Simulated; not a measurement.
Au4+, 75 electrons, occupied as [Xe] 4f14 5d7. Method: scalar-relativistic Kohn-Sham, PBEsol, spin-unpolarised, spherical densities, finite nucleus; Fermi nuclear charge, rms radius 5.4371 fm; computed with a radial shooting solver on a logarithmic mesh with Libxc functionals.

Unscreened Slater integrals over Kohn-Sham orbitals (hartree). Empty in this configuration: 6s.

F0(5d,5d): 0.65289
F2(5d,5d): 0.34435
F4(5d,5d): 0.23031
F0(5d,5p): 0.73080
F2(5d,5p): 0.36919
G1(5d,5p): 0.44765
G3(5d,5p): 0.27872
F0(5d,4f): 0.83664
F2(5d,4f): 0.20292
F4(5d,4f): 0.095575
G1(5d,4f): 0.065613
G3(5d,4f): 0.062829
G5(5d,4f): 0.050570
F0(5d,5s): 0.76075
G2(5d,5s): 0.29738
F0(5d,6s): 0.48391
G2(5d,6s): 0.11258
F0(5p,5p): 0.85306
F2(5p,5p): 0.46097
F0(5p,4f): 1.0496
F2(5p,4f): 0.32760
G2(5p,4f): 0.12335
G4(5p,4f): 0.10497
F0(5p,5s): 0.90663
G1(5p,5s): 0.60579
F0(5p,6s): 0.50784
G1(5p,6s): 0.044981
F0(4f,4f): 1.8371
F2(4f,4f): 0.91314
F4(4f,4f): 0.58162
F6(4f,4f): 0.42102
F0(4f,5s): 1.1713
G3(4f,5s): 0.15975
F0(4f,6s): 0.54620
G3(4f,6s): 0.018936
F0(5s,5s): 0.97541
F0(5s,6s): 0.51699
G0(5s,6s): 0.026017
F0(6s,6s): 0.41748

Derived for the open shells (J is the average intra-shell exchange parameter used in DFT+U). 5d: Racah B = F2/49 - 5 F4/441 = 0.004416 hartree, C = 35 F4/441 = 0.01828 hartree, C/B = 4.14, F4/F2 = 0.669, J = (F2 + F4)/14 = 0.04105 hartree.

Run time: the run behind this needed 0.21 s of wall time on one thread (processor not recorded).
